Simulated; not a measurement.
Calculated with an electronic-structure code (gas phase, PBE0-D4/def2-TZVP geometries, no zero-point term in ΔE). CBS: MP2 limit from def2 TZ/QZ plus the TZ coupled-cluster correction, frozen cores. This one scheme is used for every species. Functionals use def2-TZVPP. B3LYP here is the variant with VWN-RPA as its local correlation; programs differ in this. Elements past krypton have def2 core potentials. For Sn outer-core shells are correlated without core-valence functions, which leaves a few kJ/mol of doubt a bond. One conformer a species, not always the lowest.

Consider the formal exchange of groups at a C–Si bond: `N=CC[SiH3]` + `[SnH4]` → `N=C[CH2][SnH3]` + SiH₄.

`N=CC[SiH3]`:

Z-matrix (Å, degrees):
```
C
C 1 1.491
Si 1 1.891 2 111.3
H 1 1.095 2 110.4 3 119.0
H 1 1.094 2 111.0 3 -121.0
N 2 1.264 1 128.1 3 101.6
H 2 1.095 1 115.2 3 -76.4
H 3 1.485 1 109.6 2 -64.5
H 3 1.487 1 109.6 2 175.3
H 3 1.486 1 109.8 2 55.5
H 6 1.023 2 110.9 1 1.7
```

`[SnH4]`:

```xyz
5

Sn    0.000    0.000    0.000
H     1.553    0.685    0.145
H    -1.177    1.216    0.198
H    -0.208   -1.193    1.198
H    -0.167   -0.707   -1.541
```

`N=C[CH2][SnH3]`:

```xyz
11

N    -1.508   -1.612    0.179
C    -0.922   -0.633    0.731
C     0.529   -0.405    0.586
Sn    0.894    1.076   -0.953
H    -2.508   -1.592    0.370
H    -1.459    0.119    1.327
H     0.973   -0.016    1.504
H     1.038   -1.319    0.278
H    -0.048    2.463   -0.623
H     0.461    0.425   -2.465
H     2.550    1.495   -0.934
```

SiH₄:

Z-matrix (Å, degrees):
```
Si
H 1 1.485
H 1 1.485 2 109.5
H 1 1.485 2 109.5 3 -120.0
H 1 1.485 2 109.5 3 120.0
```

Q: Is it downhill or uphill in electronic energy at CCSD(T)/CBS, and by how much? (Estimate.)

A: The calculation gave: Nearly level: ΔE = +0.01 eV.

Q: What do these levels give: r2SCAN-D4, PBE0-D4, PBE0, B3LYP, MP2/def2-TZVPP, HF/def2-QZVPP? (An estimate is asked.)

A: The calculation gave: r2SCAN-D4 0.10, PBE0-D4 0.10, PBE0 0.10, B3LYP 0.07, MP2/def2-TZVPP 0.00, HF/def2-QZVPP 0.11 eV.

Largest T1 diagnostic among the species: 0.013.

In def2-TZVPP, CCSD(T) changes the Hartree–Fock value by −0.06 eV (the triples alone add −0.01 eV) and MP2 changes it by −0.11 eV.

Wall times of runs on species here (5 to 11 atoms): PBE0-D4/def2-TZVPP single point (4 runs), 0.45 to 3.1 s each on 2 to 4 threads; CCSD(T)/def2-QZVPP single point (2 runs), 3.9 to 12 s each on 2 threads, plus one NVIDIA H100 GPU for one of the runs; PBE0-D4/def2-TZVP vibrational analysis (3 runs), 9 s to 2.5 min each on 2 threads; CCSD(T)/def2-TZVPP single point (4 runs), 1 s to 5.6 min each on 2 to 4 threads. They ran on various AMD EPYC and Arm Neoverse processors (where recorded). Some hosts and some GPUs were shared, so the times are rough. The program was a development build.
